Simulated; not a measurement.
`[CH3][SbH][CH2]O` + `CCO` → `CC[O][SbH][CH3]` + CH₃OH  (ligand exchange at the Sb–C bond)

Program: an electronic-structure code. Geometries: PBE0-D4/def2-TZVP. ΔE: electronic, gas phase. CCSD(T)/CBS adds triple-zeta CCSD(T) − MP2 to the extrapolated MP2 energy (def2 sets, frozen cores). This one scheme is used for every species. DFT in def2-TZVPP. def2 core potentials past Kr. For Sb outer-core shells are correlated without core-valence functions, which leaves a few kJ/mol of doubt a bond. Each species was taken in one conformer, which may not be the lowest.

| species | B2PLYP energy (Eh) |
| --- | --- |
| `[CH3][SbH][CH2]O` | -395.60046 |
| `CCO` | -154.97662 |
| `CC[O][SbH][CH3]` | -434.91090 |
| CH₃OH | -115.68264 |

Question: Work out ΔE.

Answer: ΔE = (-434.91090) + (-115.68264) − (-395.60046) − (-154.97662) = -0.01646 Eh = -10.3 kcal/mol. CCSD(T)/CBS gives -10.0 kcal/mol.

Largest T1 diagnostic among the species: 0.013.

In def2-TZVPP, CCSD(T) changes the Hartree–Fock value by +2.6 kcal/mol (the triples alone add +0.1 kcal/mol) and MP2 changes it by +2.5 kcal/mol. The D4 term adds −0.9 kcal/mol with B3LYP and −0.6 kcal/mol with PBE0; it sums over pairs of atoms, weighted by their polarisabilities, and B3LYP, whose exchange is more repulsive, gets the larger term.

B3LYP here is the variant with VWN-RPA as its local correlation; programs differ in this.

Wall times of runs on species here (6 to 14 atoms): PBE0-D4/def2-TZVPP single point (4 runs), 1.2 to 2.7 s each on 2 to 4 threads, plus one NVIDIA H100 GPU for one of the runs; PBE0-D4/def2-TZVP vibrational analysis (2 runs), 29 to 63 s each on 2 threads. They ran on AMD EPYC 7R13 or Arm Neoverse V1 (where recorded). Some hosts and some GPUs were shared with other jobs. The program was a development build.
